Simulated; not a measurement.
A set of 12 reactions (redistribution), with CCSD(T)/CBS values in kJ/mol:

| reaction | ΔE |
| --- | --- |
| `N[SiH2]N[SiH](N)F` + `CS[SiH](N)F` → `N[SiH2]S[SiH](N)F` + `CN[SiH](N)F` | 25.4 |
| `[F][Cd][O][SiH3]` + `BOCCC` → `C[CH2][Cd][F]` + `BOCO[SiH3]` | 65.8 |
| `[SiH3][SiH2][GaH2]` + `BCO` → `O[SiH]([SiH3])[GaH2]` + `BC` | -167.0 |
| `C[B](C)[GeH3]` + `F[SiH2]N([SiH3])[SiH3]` → `CB(C)[SiH2]F` + `[SiH3][N]([SiH3])[GeH3]` | 83.8 |
| `CN[SiH2]C=O` + `N[SiH2]O[SiH3]` → `CN[SiH2][SiH2]N` + `O=CO[SiH3]` | 97.9 |
| `C[SiH2]BN` + `[F][GeH2][F]` → `NBF` + `C[SiH2][GeH2][F]` | -100.3 |
| `[SiH3]OB(S)Cl` + `C=[CH][GeH3]` → `C=CB(S)Cl` + `[SiH3][O][GeH3]` | 48.6 |
| `O[SiH](O)[NH][GeH3]` + `O[SiH](Cl)[O][GeH3]` → `O[SiH](O)O[SiH](O)Cl` + `[GeH3][NH][GeH3]` | -23.1 |
| `BCN=C` + `[SiH3]O[SiH2]Br` → `BO[SiH2]Br` + `C=NC[SiH3]` | -18.2 |
| `[OH][Mg][Cl]` + `FC=[Se]` → `[MgH][Cl]` + `OC(F)=[Se]` | 126.6 |
| `N[SiH](F)CCl` + `C=N[SiH](O)F` → `C=N[SiH](F)CCl` + `N[SiH](O)F` | -2.5 |
| `B[CH2][SnH]([Cl])[Cl]` + `[GaH2][SeH]` → `[Cl][SnH]([Cl])[SeH]` + `B[CH2][GaH2]` | 34.3 |

Computed with an electronic-structure code on PBE0-D4/def2-TZVP structures; ΔE is electronic, products minus reactants. CBS: MP2 limit from def2 TZ/QZ plus the TZ coupled-cluster correction, frozen cores. This one scheme is used for every species. Functionals use def2-TZVPP. B3LYP here is the variant with VWN-RPA as its local correlation; programs differ in this. Elements past krypton have def2 core potentials. For Br, Cd, Ga, Ge, Mg, Se, Sn outer-core shells are correlated without core-valence functions, which leaves a few kJ/mol of doubt a bond. Scalar relativity is left out up to krypton. Each species was taken in one conformer, which may not be the lowest. Close contacts that the SMILES don't draw, and that count in the energies: O···B 1.68 Å in `BCO`.

Problem. Give the mean, mean absolute and largest difference (level minus CCSD(T)/CBS, kJ/mol) for: r2SCAN-D4, PBE0-D4, B3LYP-D4, ωB97X-V, ωB97M-V, B2PLYP, PBE, r2SCAN, B3LYP, MP2/def2-TZVPP, HF/def2-QZVPP, MP2/def2-QZVPP, SCS-MP2/def2-QZVPP, MP2/CBS(def2). (Estimate.)

Solution. The program gave:
```
             level  mean  mean absolute  largest
         r2SCAN-D4  -4.7            6.1    -26.5
           PBE0-D4  -6.9            9.2    -33.5
          B3LYP-D4  -4.8            5.1    -20.1
           ωB97X-V  -3.2            5.6    -26.8
           ωB97M-V  -2.6            4.2    -25.8
            B2PLYP  -2.1            2.6    -11.0
               PBE  -7.6           11.7    -33.6
            r2SCAN  -4.5            6.1    -26.1
             B3LYP  -3.7            4.2    -17.1
    MP2/def2-TZVPP  -0.7            2.5     -9.3
     HF/def2-QZVPP  -0.3           10.6    -31.0
    MP2/def2-QZVPP   0.2            2.2     -5.5
SCS-MP2/def2-QZVPP   1.3            3.4      9.8
     MP2/CBS(def2)   0.3            2.7      8.9
```

The largest T1 diagnostic in the set is 0.016, for `[F][Cd][O][SiH3]` (customary mark 0.02).

CCSD(T)/CBS is a level of theory with its own doubt, and the functionals carry their triple-zeta basis error, so these figures describe this set and don't rank the functionals.

Wall times of runs on species here (3 to 15 atoms): PBE0-D4/def2-TZVPP single point (48 runs), 0.4 to 12 s each on 2 to 4 threads, plus one NVIDIA H100 GPU for 5 of the runs; r2SCAN-D4/def2-TZVPP single point (48 runs), 0.8 to 14 s each on 2 to 4 threads, plus one NVIDIA H100 GPU for 5 of the runs; B97M-V/def2-TZVPP single point (36 runs), 1.1 to 15 s each on 2 to 4 threads; CCSD(T)/def2-QZVPP single point (5 runs), 6 s to 2.8 min each on 2 to 4 threads, plus one NVIDIA H100 GPU for 2 of the runs; PBE0-D4/def2-TZVP relaxation (48 runs), 1.7 s to 6.6 min each on 2 to 4 threads, plus one NVIDIA H100 GPU for 6 of the runs; PBE0-D4/def2-TZVP vibrational analysis (36 runs), 3.8 s to 5.1 min each on 2 to 4 threads, plus one NVIDIA H100 GPU for one of the runs. They ran on various AMD EPYC, Arm Neoverse and Intel Xeon processors (where recorded). Some hosts and some GPUs were shared, and the program was a development build.
